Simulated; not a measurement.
All-electron atom: Tb III in [Xe] 4f9. Calculated with a radial shooting solver on a logarithmic mesh with Libxc functionals: non-relativistic Kohn-Sham, RPBE, spin-polarised, spherical densities, point nucleus; open shells are filled with parallel spins first (spin-orbit coupling, left out, can overturn this in heavy ions); relativity is left out, which matters for an element this heavy.

Normalised radial functions P(r) = r R(r), r in bohr:

r	4f up	5d up	5d down
0.002513	0.0000	0.0000	0.0000
0.002903	0.0000	0.0000	0.0000
0.003379	0.0000	0.0000	0.0000
0.003903	0.0000	0.0001	0.0001
0.004543	0.0000	0.0001	0.0001
0.005247	0.0000	0.0002	0.0002
0.006108	0.0000	0.0003	0.0002
0.007055	0.0000	0.0004	0.0004
0.008213	0.0000	0.0006	0.0006
0.009485	0.0000	0.0009	0.0008
0.01104	0.0000	0.0014	0.0013
0.01275	0.0001	0.0020	0.0019
0.01485	0.0001	0.0030	0.0029
0.01714	0.0002	0.0044	0.0042
0.0198	0.0004	0.0065	0.0061
0.02305	0.0007	0.0095	0.0090
0.02662	0.0012	0.0136	0.0129
0.03099	0.0020	0.0196	0.0186
0.03579	0.0033	0.0274	0.0260
0.04167	0.0056	0.0383	0.0363
0.04812	0.0091	0.0516	0.0489
0.05602	0.0149	0.0693	0.0657
0.06469	0.0235	0.0894	0.0847
0.07531	0.0374	0.1135	0.1076
0.08698	0.0571	0.1377	0.1305
0.1013	0.0872	0.1619	0.1534
0.1169	0.1275	0.1796	0.1703
0.1361	0.1856	0.1877	0.1778
0.1572	0.2580	0.1796	0.1702
0.183	0.3544	0.1493	0.1415
0.2114	0.4640	0.0974	0.0923
0.2461	0.5952	0.0196	0.0185
0.2842	0.7268	-0.0691	-0.0655
0.3309	0.8621	-0.1647	-0.1561
0.3821	0.9742	-0.2404	-0.2280
0.4413	1.0574	-0.2844	-0.2702
0.5137	1.1018	-0.2814	-0.2682
0.5933	1.0977	-0.2255	-0.2164
0.6907	1.0468	-0.1146	-0.1127
0.7977	0.9624	0.0272	0.0205
0.9286	0.8471	0.1963	0.1803
1.072	0.7251	0.3551	0.3322
1.248	0.5941	0.5021	0.4758
1.442	0.4753	0.6072	0.5821
1.679	0.3615	0.6722	0.6523
1.939	0.2680	0.6869	0.6746
2.257	0.1865	0.6564	0.6533
2.606	0.1263	0.5939	0.5990
3.034	0.0797	0.5062	0.5183
3.504	0.0485	0.4076	0.4241
4.079	0.0262	0.2951	0.3128
4.711	0.0132	0.1970	0.2127
5.484	0.0056	0.1148	0.1266
6.334	0.0022	0.0611	0.0689
7.374	0.0007	0.0272	0.0315
8.516	0.0002	0.0108	0.0129

4f up: eigenvalue -21.539 eV, 0 radial nodes, <r> = 0.835 bohr, 90 % of the charge inside 1.44 bohr. 5d up (empty): eigenvalue -14.190 eV, 2 radial nodes at r = 0.254, 0.777 bohr, <r> = 2.42 bohr, 90 % of the charge inside 3.75 bohr. 5d down (empty): eigenvalue -13.674 eV, 2 radial nodes at r = 0.254, 0.781 bohr, <r> = 2.49 bohr, 90 % of the charge inside 3.87 bohr.

The calculation behind this took 0.23 s of wall time on one thread (processor not recorded).
